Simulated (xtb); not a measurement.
1,1-difluoro-2-methylprop-1-ene (C4H6F2), SMILES CC(C)=C(F)F. All values are semi-empirical tight-binding results from xtb (GFN2-xTB unless named), good for trends rather than for accurate numbers. The structure is a stationary point at GFN2-xTB.

Optimised geometry:

```xyz
12

C     -0.0001     1.2802    -1.4106
C      0.0000     0.0000    -0.6337
C      0.0001    -1.2802    -1.4106
C      0.0000     0.0000     0.6867
F      0.0000    -1.0881     1.4617
F      0.0000     1.0881     1.4617
H      0.8851     1.3290    -2.0430
H     -0.0095     2.1427    -0.7508
H     -0.8750     1.3203    -2.0575
H      0.0095    -2.1427    -0.7508
H     -0.8851    -1.3290    -2.0430
H      0.8750    -1.3203    -2.0575
```
Charge 0, spin multiplicity 1.

- point group as xtb finds it = C2v
- orbital gap = 5.11 eV
- dipole moment = 3.29 D
- zero-point energy = 56.9 kcal/mol
- G − E(el) at 298.15 K (modified RRHO) = 37.9 kcal/mol
- static polarisability (D4 model) = 51.9 bohr³
- solvation energy, GFN2-xTB/ALPB(water) = -2.7 kcal/mol
- solvation energy, GFN2-xTB/ALPB(acetonitrile) = -4.2 kcal/mol

**Question.** Give the IR lines (harmonic; lines under 4 % of the strongest left out, lines within 3 cm⁻¹ merged). (The exact figures need the calculation; the answer reports its results.)

**Answer.** ν (cm⁻¹): 489 (w), 983 (w), 1157 (vs), 1797 (m), 3012 (w), 3027 (w), 3063 (w) (against the strongest line: vs over 80 %, s over 45 %, m over 15 %, w over 4 %, vw less)

Computed atomic charges and the Wiberg bond orders between heavy atoms:
charges (e) C1 -0.11, C2 -0.02, C3 -0.11, C4 0.29, F5 -0.21, F6 -0.21, H7 0.06, H8 0.06, H9 0.06, H10 0.06, H11 0.06, H12 0.06. Bond orders C1–C2 1.02, C2–C3 1.02, C2–C4 1.77, C4–F5 0.96, C4–F6 0.96.
